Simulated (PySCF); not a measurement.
Task: Give a PBE0-D3(BJ)/def2-SVP geometry of `CO[Si@@H](O)[SeH]`.

Result: 
```xyz
11
CH6O2SeSi angstrom
C     -1.5031   -1.1249   -0.6554
O     -0.9887    0.0834   -0.1647
Si     0.4626    0.7608   -0.5675
O      0.6128    2.2153    0.1898
Se     2.0267   -0.7582    0.1169
H     -0.8485   -1.9813   -0.4142
H     -1.6402   -1.0987   -1.7514
H     -2.4855   -1.3015   -0.1931
H      0.5827    1.0472   -2.0187
H      0.7093    2.1883    1.1472
H      3.1124   -0.0567   -0.5851
```

Any rigid rotation of these coordinates is as good. Atoms count from 1 in this order. Se5 (selenium bonded to Si and H) is bent (angle 92.6°). Of the pairs four or more bonds apart, Se5···H6 is among the closest relative to their van der Waals radii: 3.17 Å, 102 % of the sum of Bondi's values. Si3 (oxygen-bound silicon) is distorted tetrahedral (angles from 104.8° to 112.9°).

Bonds between heavy atoms (Å): C1–O2 1.402, O2–Si3 1.651, Si3–O4 1.647, Si3–Se5 2.285.

Computed with PBE0-D3(BJ)/def2-SVP geometry optimisation, gas phase in PySCF 2.14.0.

Point group: C1 (no symmetry element, even within 0.4 Å). Stationary, but not proved a minimum. One conformer, not necessarily the lowest (C1–O2–Si3–O4 177°, O2–Si3–O4–H 68°, O2–Si3–Se5–H 169°).

Hardware: one thread of an Arm Neoverse V1, no GPU, shared host. Cost: 2.0 min wall, 0.53 GiB resident at most. That covers the optimisation of the geometry.
